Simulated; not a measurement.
System: C2H2N3, charge 0, doublet. C2H2N3 (SMILES C1=NC=N[N]1, doublet).
B3LYP-D3(BJ)/def2-TZVP minimum from the program:
```
N
C 1 1.3283
C 1 1.3283 2 101.83
H 3 1.0796 1 125.12 2 -180.00
H 2 1.0796 1 125.12 3 180.00
N 3 1.4205 4 121.83 1 -180.00
N 6 1.2774 3 106.03 4 180.00
```
Charge 0, spin multiplicity 2.

Total energies in cc-pVDZ, 25 correlated electrons, 5 frozen orbitals. Radicals and triplets start from unrestricted determinants; spin-orbit coupling is neglected. Cores are frozen in correlated methods. No relativity. The UHF reference of C2H2N3 (C1=NC=N[N]1, doublet) is spin-contaminated (<S^2> up to 0.12 over the pure value in the sets run). The determinant of C2H2N3 (C1=NC=N[N]1, doublet) is a saddle point of the SCF energy; a lower one exists, which strains HF and MP2.

```json
[
 {"method": "HF", "program": "unnamed code", "energy (Eh)": "-240.18438", "minus CCSDT(Q) (mEh)": "767.94"},
 {"method": "MP2", "program": "unnamed code", "energy (Eh)": "-240.88810", "minus CCSDT(Q) (mEh)": "64.22"},
 {"method": "CCSD", "program": "unnamed code", "energy (Eh)": "-240.91669", "minus CCSDT(Q) (mEh)": "35.63"},
 {"method": "CCSD(T)", "program": "unnamed code", "energy (Eh)": "-240.94844", "minus CCSDT(Q) (mEh)": "3.88"},
 {"method": "CCSDT(Q)", "program": "unnamed code", "energy (Eh)": "-240.95232", "minus CCSDT(Q) (mEh)": "0.00"}
]
```

Rough core times of the program's runs on a shared machine: CCSD(T) 70 s, CCSDT(Q) 30 min.
